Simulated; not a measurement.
`CC(I)CI` and `CC(I)CF` differ in one atom or group.

PBE0-D4/def2-TZVP geometries, multiplicity 1. Each molecule was computed in one conformer, which needn't be the lowest.

Elements past krypton have def2 core potentials.

```json
{"property": "LUMO energy (PBE/def2-TZVPP) / eV", "`CC(I)CI`": "-2.41"}
{"property": "HOMO energy (PBE/def2-TZVPP) / eV", "`CC(I)CI`": "-6.30"}
{"property": "size of the dipole moment (B3LYP/def2-TZVPP) / D", "`CC(I)CI`": "0.60"}
{"property": "HOMO energy (B3LYP/def2-TZVPP) / eV", "`CC(I)CI`": "-7.19"}
{"property": "HOMO energy (PBE0/def2-TZVPP) / eV", "`CC(I)CI`": "-7.44"}
{"property": "size of the dipole moment (ωB97M-V/def2-TZVPP) / D", "`CC(I)CI`": "0.58"}
```

**Question.** What does the change do to each property? (Best estimate.)

**Answer.** The program gave:
```tsv
property	`CC(I)CF`	shift
LUMO energy (PBE/def2-TZVPP) / eV	-1.80	0.61
HOMO energy (PBE/def2-TZVPP) / eV	-6.14	0.16
size of the dipole moment (B3LYP/def2-TZVPP) / D	2.64	2.04
HOMO energy (B3LYP/def2-TZVPP) / eV	-7.05	0.14
HOMO energy (PBE0/def2-TZVPP) / eV	-7.29	0.15
size of the dipole moment (ωB97M-V/def2-TZVPP) / D	2.62	2.04
```

With PBE0 the HOMO rises by 0.15 eV and the LUMO rises by 0.66 eV, so the gap widens by about 0.51 eV. PBE moves the HOMO by 0.16 eV and ωB97M-V by 0.10 eV. Dipoles are sizes alone; their direction can turn.

B3LYP here is the variant with VWN-RPA as its local correlation; programs differ in this.

Spin–orbit coupling is left out; it splits and shifts lone-pair levels of the heavy atoms by tenths of an eV.

Positive LUMOs are unbound, so they and the gaps depend on the basis.

Wall times of runs on species here (11 atoms): PBE0-D4/def2-TZVPP single point (2 runs), 3.1 to 3.2 s each on 2 to 4 threads, plus one NVIDIA H100 GPU for one of the runs; PBE0-D4/def2-TZVP vibrational analysis, 2.3 min on one NVIDIA H100 GPU, with 2 threads. They ran on AMD EPYC 7R13 or Arm Neoverse V2. The hosts and some GPUs were shared, so the times are rough. The program was a development build.
